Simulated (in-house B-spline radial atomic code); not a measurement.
Orbital energies and mean radii along the 84-electron series, configuration 1s2 2s2 2p6 3s2 3p6 3d10 4s2 4p6 4d10 4f14 5s2 5p6 5d10 5f5/2(2) 6s2 6p1/2(2). The effective charge is n√(-2ε), a non-relativistic measure. Computed with an all-electron radial atomic-structure program (B-spline basis): Dirac-Hartree-Fock, jj configuration that fills j = l - 1/2 first, finite nuclei.

| ion | Z | energy of 6s1/2 (Eh) | mean radius of 6s1/2 (bohr) | energy of 6p1/2 (Eh) | mean radius of 6p1/2 (bohr) | effective charge of 6s1/2 |
| --- | --- | --- | --- | --- | --- | --- |
| Pu10+ | 94 | -6.9165 | 1.2945 | -6.0613 | 1.3828 | 22.316 |
| Am11+ | 95 | -7.7703 | 1.2499 | -6.8628 | 1.33 | 23.653 |
| Cm12+ | 96 | -8.6646 | 1.2085 | -7.7043 | 1.2816 | 24.977 |
| Bk13+ | 97 | -9.5989 | 1.17 | -8.5856 | 1.2369 | 26.289 |

Problem. How does the screening of 6s1/2 change?

Solution. Z less the effective charge goes from 71.68 at Z = 94 to 70.71 at Z = 97; as the effective charge is taken from the energy by the non-relativistic formula, relativistic binding enters this too.

Time and hardware: 4 timed runs behind this took 1 to 1.7 s of wall time each, on one thread (processor not recorded).
